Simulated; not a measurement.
Nb16+, 25 electrons, occupied as [Ar] 3d7.

Calculated with a radial shooting solver on a logarithmic mesh with Libxc functionals: Dirac Kohn-Sham, LDA (Slater exchange, Perdew-Wang correlation), spin-unpolarised, spherical densities, finite nucleus; open shells fill j = l - 1/2 first; Fermi nuclear charge, rms radius 4.324 fm.

Energy parts (eV):
total: -100681.900
kinetic: 104307.350
electron-nucleus: -231790.508
Hartree: 29516.144
exchange-correlation: -2714.885

Orbitals (lengths in bohr, moments of r in powers of bohr; <r^-3> diverges for s and p1/2):
1s1/2: occ. 2; eigenvalue (eV) -19237.27; <1/r> 42.35; small-component weight 2.23e-02
2s1/2: occ. 2; eigenvalue (eV) -3084.161; <1/r> 9.633; small-component weight 4.56e-03
2p1/2: occ. 2; eigenvalue (eV) -2871.759; <1/r> 9.612; small-component weight 4.57e-03
2p3/2: occ. 4; eigenvalue (eV) -2775.787; <r^-3> 2216; <1/r> 9.176; small-component weight 4.43e-03
3s1/2: occ. 2; eigenvalue (eV) -850.7864; <1/r> 3.415; small-component weight 1.31e-03
3p1/2: occ. 2; eigenvalue (eV) -771.2273; <1/r> 3.333; small-component weight 1.26e-03
3p3/2: occ. 4; eigenvalue (eV) -753.9131; <r^-3> 405.4; <1/r> 3.229; small-component weight 1.23e-03
3d3/2: occ. 4; eigenvalue (eV) -616.2367; <r^-3> 61.03; <1/r> 3.076; small-component weight 1.13e-03
3d5/2: occ. 3; eigenvalue (eV) -612.7937; <r^-3> 58.42; <1/r> 3.050; small-component weight 1.12e-03
4s1/2: occ. 0; eigenvalue (eV) -370.6533; <1/r> 1.568; small-component weight 4.91e-04
4p1/2: occ. 0; eigenvalue (eV) -341.4797; <1/r> 1.512; small-component weight 4.67e-04
4p3/2: occ. 0; eigenvalue (eV) -336.6580; <r^-3> 113.8; <1/r> 1.482; small-component weight 4.59e-04
4d3/2: occ. 0; eigenvalue (eV) -288.9868; <r^-3> 16.50; <1/r> 1.379; small-component weight 4.08e-04
4d5/2: occ. 0; eigenvalue (eV) -288.0480; <r^-3> 15.82; <1/r> 1.372; small-component weight 4.06e-04
4f5/2: occ. 0; eigenvalue (eV) -240.5528; <r^-3> 2.771; <1/r> 1.183; small-component weight 2.98e-04
4f7/2: occ. 0; eigenvalue (eV) -240.3998; <r^-3> 2.754; <1/r> 1.181; small-component weight 2.98e-04

The highest occupied level is 3d5/2 at -612.79 eV. Summed over all electrons, <r^2> = 3.162 bohr^2, which gives a Langevin (diamagnetic) susceptibility term of -2.5 x 10^-6 cm^3/mol. For comparison, the ionisation energy in NIST's Atomic Spectra Database is 636 eV (theoretical). In exact Kohn-Sham theory the highest level is minus the ionisation energy, but local and semilocal functionals leave it too shallow, through self-interaction and a potential that decays too fast; potentials with the right tail come closer. The electron density at the nucleus is 8.205e+04 e/bohr^3. The density falls to 0.001 e/bohr^3 at r = 1.30 bohr.

Beside tabulated values, note that spin-unpolarised runs miss the spin-polarisation part of the exchange energy of open shells.

Time and hardware: the calculation behind this took 0.07 s on one thread (processor not recorded).
